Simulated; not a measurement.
Cl2+, configuration [Ne] 3s2 3p3.

Calculated with a radial shooting solver on a logarithmic mesh with Libxc functionals: scalar-relativistic Kohn-Sham, TASK exchange with Perdew-Wang LDA correlation, spin-polarised, spherical densities, finite nucleus; open shells are filled with parallel spins first; meta-GGA in the generalised Kohn-Sham scheme; Fermi nuclear charge, rms radius 3.3654 fm.

Energy parts (hartree):
part                       energy
total                  -460.10244
kinetic                 461.92354
electron-nucleus      -1082.51743
Hartree                 187.90517
exchange-correlation    -27.41373

Orbitals (lengths in bohr, moments of r in powers of bohr; <r^-3> diverges for s and p1/2):
| orbital | occ. | eigenvalue (hartree) | <r^4> | <r^2> | <r^-3> | <1/r> |
|---|---|---|---|---|---|---|
| 1s up | 1 | -102.7655 | 0.0003251 | 0.01120 | - | 16.65 |
| 1s down | 1 | -102.7325 | 0.0003247 | 0.01119 | - | 16.65 |
| 2s up | 1 | -10.55911 | 0.09926 | 0.2338 | - | 3.326 |
| 2s down | 1 | -10.53654 | 0.09755 | 0.2327 | - | 3.325 |
| 2p up | 3 | -8.25891 | 0.09070 | 0.2051 | 103.1 | 3.216 |
| 2p down | 3 | -8.21814 | 0.08851 | 0.2038 | 102.9 | 3.215 |
| 3s up | 1 | -1.77815 | 9.103 | 2.399 | - | 0.9524 |
| 3s down | 1 | -1.55876 | 10.27 | 2.532 | - | 0.9248 |
| 3p up | 3 | -1.25650 | 13.71 | 2.891 | 9.964 | 0.8512 |

The highest occupied level is 3p up at -34.191 eV. Spin moment in Bohr magnetons: 3. The electron density at the nucleus is 3602 e/bohr^3 (large components only). For comparison, the ionisation energy in NIST's Atomic Spectra Database is 39.8 eV (semi-empirical). In exact Kohn-Sham theory the highest level is minus the ionisation energy, but local and semilocal functionals leave it too shallow, through self-interaction and a potential that decays too fast; potentials with the right tail come closer. Summed over all electrons, <r^2> = 15.32 bohr^2, which gives a Langevin (diamagnetic) susceptibility term of -12.1 x 10^-6 cm^3/mol. The spin density at the nucleus is 0.3329 e/bohr^3 (1s -0.9694, 2s 0.3404, 3s 0.9619).

Empty levels of this run are not shown, since the potential may be unsettled where no density lies.

Run time: the run behind this took 0.24 s of wall time on one thread (processor not recorded).
